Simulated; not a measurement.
Reaction (ligand exchange at a Ga–N bond): `[NH2][Ga]([NH2])[F]` + CH₃OH → `C[O][Ga]([NH2])[F]` + NH₃

Gas-phase electronic energies from the program, PBE0-D4/def2-TZVP geometries. CBS: MP2 limit from def2 TZ/QZ plus the TZ coupled-cluster correction, frozen cores. This one scheme is used for every species. DFT in def2-TZVPP. B3LYP here is the variant with VWN-RPA as its local correlation; programs differ in this. For Ga outer-core shells are correlated without core-valence functions, which leaves a few kJ/mol of doubt a bond. Scalar relativity is left out up to krypton. Each species was taken in one conformer, which may not be the lowest.

| level | ΔE (kJ/mol) | difference from CCSD(T)/CBS |
| --- | --- | --- |
| PBE-D4 | -17.4 | -3.3 |
| PBE0-D4 | -14.5 | -0.4 |
| B3LYP-D4 | -18.9 | -4.8 |
| ωB97M-V | -15.7 | -1.6 |
| B2PLYP | -18.6 | -4.5 |
| r2SCAN | -18.8 | -4.7 |
| HF/def2-TZVPP | -15.9 | -1.8 |
| MP2/def2-TZVPP | -19.0 | -4.9 |
| SCS-MP2/def2-TZVPP | -19.6 | -5.5 |
| CCSD/CBS(def2) | -12.8 | 1.3 |
| CCSD(T)/CBS | -14.1 | 0 |

Largest T1 diagnostic among the species: 0.013.

In def2-TZVPP, CCSD(T) changes the Hartree–Fock value by −3.1 kJ/mol (the triples alone add −1.4 kJ/mol) and MP2 changes it by −3.1 kJ/mol.

CCSD(T)/CBS has its own doubt, a few kJ/mol and more with outer-core shells, so smaller differences from it don't rank the levels.

Wall times of runs on species here (4 to 10 atoms): PBE-D4/def2-TZVPP single point (4 runs), 1.1 to 3.5 s each; PBE0-D4/def2-TZVP vibrational analysis (3 runs), 7.5 s to 1.9 min each. They ran on 2 to 4 threads of AMD EPYC 7R13 or Intel Xeon Platinum 8259CL (where recorded). Some hosts were shared, so the times are rough. The program was a development build.
